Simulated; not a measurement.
Results of a calculation; reference values are marked as such.
Q: The mean radii <r> (bohr) of the occupied orbitals of an atom or ion are listed with their occupations. Level of theory: non-relativistic Kohn-Sham, LDA (Slater exchange, Perdew-Wang correlation), spin-unpolarised, spherical densities, point nucleus (a radial shooting solver on a logarithmic mesh with Libxc functionals).

| orbital | occ. | <r> |
|---|---|---|
| 1s | 2 | 0.01700 |
| 2s | 2 | 0.07125 |
| 2p | 6 | 0.06010 |
| 3s | 2 | 0.1780 |
| 3p | 6 | 0.1689 |
| 3d | 10 | 0.1465 |
| 4s | 2 | 0.3826 |
| 4p | 6 | 0.3828 |
| 4d | 10 | 0.3807 |
| 4f | 14 | 0.3720 |
| 5s | 2 | 0.8023 |
| 5p | 6 | 0.8410 |
| 5d | 10 | 0.9510 |
| 6s | 2 | 1.773 |
| 6p | 6 | 1.975 |

Name the element and its charge.

A: Z = 89, actinium, charge +3: Ac3+ in [Rn]. The 1s radius gives Z: for a bare nucleus <r> = 1.5/Z, 0.01685 bohr for Z = 89, and screening makes it slightly larger (0.01700 here). The occupations add up to 86, and the charge is Z minus that.

The calculation behind this needed 0.16 s (wall time) on one thread (processor not recorded).
